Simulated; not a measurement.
Trial structure: Ge2H6O2 (intended: SMILES [OH][GeH2][GeH2][OH]), positions of Ge3 and O4 exchanged.

```xyz
10

O      2.1671     0.7537    -0.1254
Ge     1.0829    -0.6623     0.0121
Ge    -1.6815     1.2929     0.5666
O     -1.1524    -0.0089    -0.5402
H      1.7927     1.4153     0.5091
H      1.1167    -1.2000     1.4654
H      1.5530    -1.7713    -0.9634
H     -2.0977    -1.2287    -0.3948
H     -1.1919     0.5076    -2.0010
H     -1.5891     0.9018     1.4717
```
Charge 0, spin multiplicity 1.

What does the optimisation end at, by PBE0/def2-TZVP, restricted?

After 55 energy evaluations the energy has fallen by 334.7 kcal/mol and it rearranges. Against the start: Newly counted as bonds: Ge2–Ge3 (3.43 → 2.53 Å), O4–H8 (1.55 → 0.96 Å), O4–H9 (1.55 → 1.02 Å). The end point (C1): minimum.

Final geometry:
```xyz
10

O      1.0330    -0.0816    -0.8568
Ge     0.8114    -0.4319     0.9591
Ge    -1.5965     0.3372     1.1267
O     -1.2037     1.0658    -0.8384
H      1.8885     0.2917    -1.0768
H      1.9348     0.4216     1.6083
H      1.2506    -1.9070     1.1344
H     -1.8301     0.6746    -1.4546
H     -0.2838     0.6901    -1.0589
H     -2.0045    -1.0603     0.4570
```

Another start of this set ends 16.3 kcal/mol lower at this level (the intended structure, SMILES [OH][GeH2][GeH2][OH]; C1). On the way the run lingered on a plateau 9.35 kcal/mol above its end. Bonds are judged by distance (1.2 times the sum of covalent radii, 1.32 for bridging hydrogen, 1.5 where pieces are held stiffly; atoms across a flat four-ring of two O, N, S or halogen bridges, and doubly bridged s-block atoms, are not joined).
